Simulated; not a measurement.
Reactions of `[NH2][GeH2][SiH2]F`.

Isolated molecules relaxed with PBE0-D4/def2-TZVP; ΔE leaves out vibrations. CBS: MP2 limit from def2 TZ/QZ plus the TZ coupled-cluster correction, frozen cores. This one scheme is used for every species. Functionals use def2-TZVPP. Elements past krypton have def2 core potentials. For Ge, Sn outer-core shells are correlated without core-valence functions, which leaves a few kJ/mol of doubt a bond. Scalar relativity is left out up to krypton. Each species was taken in one conformer, which may not be the lowest.

| reaction | r2SCAN-D4 (eV) |
| --- | --- |
| `[NH2][GeH2][SiH2]F` + `[SiH3][SnH3]` → `F[SiH2][GeH2][SiH3]` + `[NH2][SnH3]` | 0.06 |
| `[NH2][GeH2][SiH2]F` + SiH₄ → `F[SiH2][SiH3]` + `[NH2][GeH3]` | 0.10 |
| `[NH2][GeH2][SiH2]F` + `F[SiH](F)S` → `[NH2][GeH2][F]` + `F[SiH2][SiH](F)S` | 0.85 |
| `[NH2][GeH2][SiH2]F` + `[BH2][GeH2][Cl]` → `[NH2][GeH2][SiH2]Cl` + `[BH2][GeH2][F]` | 0.47 |
| `[NH2][GeH2][SiH2]F` + `C[SiH2][SiH](O)F` → `[NH2][GeH2][SiH2]O` + `C[SiH2][SiH](F)F` | -0.10 |
| `[NH2][GeH2][SiH2]F` + `[NH2][GeH2][NH2]` → `[NH2][GeH2][NH][GeH2][NH2]` + `F[SiH3]` | -0.20 |
| `[NH2][GeH2][SiH2]F` + `CC(=O)O` → `CC(=O)O[SiH2]F` + `[NH2][GeH3]` | -0.95 |
| `[NH2][GeH2][SiH2]F` + `C=CCCl` → `[NH2][GeH2][Cl]` + `C=CC[SiH2]F` | -1.62 |
| `[NH2][GeH2][SiH2]F` + `C[SiH2]O[SiH2]Cl` → `C[SiH2]O[SiH2]F` + `[NH2][GeH2][SiH2]Cl` | -0.16 |
| `[NH2][GeH2][SiH2]F` + H–F → `[NH2][GeH2][F]` + `F[SiH3]` | -0.82 |

Problem. Give the CCSD(T)/CBS values in the same order. (Best estimate.)

Solution. The program gave: 0.06, 0.12, 0.90, 0.50, -0.07, -0.30, -1.00, -1.59, -0.17, -0.76 eV.

Largest T1 diagnostic: 0.015, for `CC(=O)O`.

Wall times of runs on species here (2 to 14 atoms): PBE0-D4/def2-TZVPP single point (27 runs), 0.15 to 7.5 s each on 2 to 4 threads, plus one NVIDIA H100 GPU for one of the runs; PBE0-D4/def2-TZVP vibrational analysis (22 runs), 1.2 s to 5.6 min each on 2 to 4 threads, plus one NVIDIA H100 GPU for one of the runs. They ran on various AMD EPYC, Arm Neoverse and Intel Xeon processors (where recorded). Some hosts and some GPUs were shared with other jobs. The program was a development build.
